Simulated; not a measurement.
Results of a calculation; reference values are marked as such.
All-electron atom: Ts106+ in [Ne] 3s1 (not the ground configuration).

Level of theory: Dirac Kohn-Sham, BLYP, spin-unpolarised, spherical densities, point nucleus (a radial shooting solver on a logarithmic mesh with Libxc functionals).

Energy parts (hartree):
part                       energy
total                 -34306.3000
kinetic                61927.4181
electron-nucleus      -97696.5479
Hartree                 1773.1777
exchange-correlation    -310.3480

Orbitals (lengths in bohr, moments of r in powers of bohr; r(90%) holds 90 % of the orbital's charge):
orbital  occ.  eigenvalue (hartree)  r(90%)      <r^4>  <1/r>  small-component weight
1s1/2       2             -8542.446  0.0171  4.421e-08  222.8                2.37e-01
2s1/2       2             -2136.988  0.0586  4.893e-06  61.36                6.02e-02
2p1/2       2             -2091.959  0.0491  2.494e-06  60.61                6.00e-02
2p3/2       4             -1556.305  0.0677  8.719e-06  30.78                4.38e-02
3s1/2       1             -852.4569   0.137  0.0001466  22.40                2.36e-02
3p1/2       0             -837.6865   0.129  0.0001141  22.11                2.34e-02
3p3/2       0             -686.3337   0.158  0.0002591  13.75                1.89e-02
4s1/2       0             -449.1922   0.255   0.001817  10.86                1.20e-02

The highest occupied level is 3s1/2 at -23197 eV. The density falls to 0.001 e/bohr^3 at r = 0.29 bohr. Summed over all electrons, <r^2> = 0.02371 bohr^2, which gives a Langevin (diamagnetic) susceptibility term of -0.0188 x 10^-6 cm^3/mol.

Time and hardware: the calculation behind this needed 0.04 s (wall time) on one thread (processor not recorded).
